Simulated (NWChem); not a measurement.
```
            SMILES   formula       geometry optimised at
-  ---------------  --------  --------------------------
A    O[Si@H](C=O)F  CH3FO2Si               PBE0/def2-SVP
B          FC(=C)F    C2H2F2  B3LYP/6-31G* (spherical d)
C      [SiH3]C1CC1    C3H8Si               PBE0/def2-SVP
D  C([SiH2]F)(=O)O  CH3FO2Si               PBE0/def2-SVP
```

Problem. Rank by dipole moment, lowest first, as NWChem gives it at PBE0/def2-TZVP. Flexible species stand in one conformer each, which need not be the lowest.

Solution. D (0.48 D), C (0.96 D), B (1.24 D), A (1.81 D)
